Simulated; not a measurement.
**NBrO (nitrosyl bromide): where methods fail along a bond**

The species is NBrO (3 atoms), meant as a singlet with charge 0. As SMILES, `O=NBr`. The shape is that of a GFN2-xTB optimisation.

```
atom    x (Å)    y (Å)    z (Å)
   O   0.9407  -0.6385   0.4488
   N  -0.0748  -0.5821  -0.1035
  Br  -0.8660   1.2206  -0.3453
```

The N2–Br3 distance is scanned; the parts on either side stay rigid. Basis STO-3G, 11 core orbitals frozen in the correlated methods. FCI is exact within this basis and core. Energies in eV from each method's value at 1.983 Å; methods without a U are spin-restricted; a dash marks a point that is missing or didn't converge. The shape above is that at 1.983 Å.

```json
{"distance (Å)": "1.983", "SVWN5": "0.00", "r2SCAN": "0.00", "BHLYP": "0.00", "CAM-B3LYP": "0.00", "wB97M-V": "0.00", "CCSD": "0.00", "CCSDT(Q)": "0.00", "FCI": "0.00"}
{"distance (Å)": "2.479", "SVWN5": "0.64", "r2SCAN": "0.51", "BHLYP": "1.02", "CAM-B3LYP": "0.90", "wB97M-V": "0.97", "CCSD": "0.37", "CCSDT(Q)": "0.20", "FCI": "0.19"}
{"distance (Å)": "2.975", "SVWN5": "1.84", "r2SCAN": "1.65", "BHLYP": "2.50", "CAM-B3LYP": "2.34", "wB97M-V": "2.49", "CCSD": "1.01", "CCSDT(Q)": "0.67", "FCI": "0.68"}
{"distance (Å)": "3.967", "SVWN5": "2.84", "r2SCAN": "2.61", "BHLYP": "3.90", "CAM-B3LYP": "3.75", "wB97M-V": "4.07", "CCSD": "1.32", "CCSDT(Q)": "0.76", "FCI": "0.84"}
{"distance (Å)": "4.959", "SVWN5": "2.96", "r2SCAN": "–", "BHLYP": "4.21", "CAM-B3LYP": "4.12", "wB97M-V": "–", "CCSD": "1.35", "CCSDT(Q)": "0.75", "FCI": "0.85"}
```

Departure from the FCI curve at its largest: SVWN5 +2.11 eV at 4.96 Å; r2SCAN +1.77 eV at 3.97 Å; BHLYP +3.37 eV at 4.96 Å; CAM-B3LYP +3.27 eV at 4.96 Å; wB97M-V +3.23 eV at 3.97 Å; CCSD +0.50 eV at 4.96 Å; CCSDT(Q) -0.10 eV at 4.96 Å. Restricted functionals keep the electrons paired too, and rise too high.

Time and hardware: 107 timed runs behind this (inputs of 3 atoms) took 0.22 to 38 s of wall time each (median 2.4 s), on one thread of Arm Neoverse V1. Launch command of the longest: `dft run molecule.yaml --threads 1 --pin off --max-ram 2610MiB --events-out events.jsonl --progress --plain --runs-dir runs`. The hosts were shared, so the times are rough. The program was a development build.
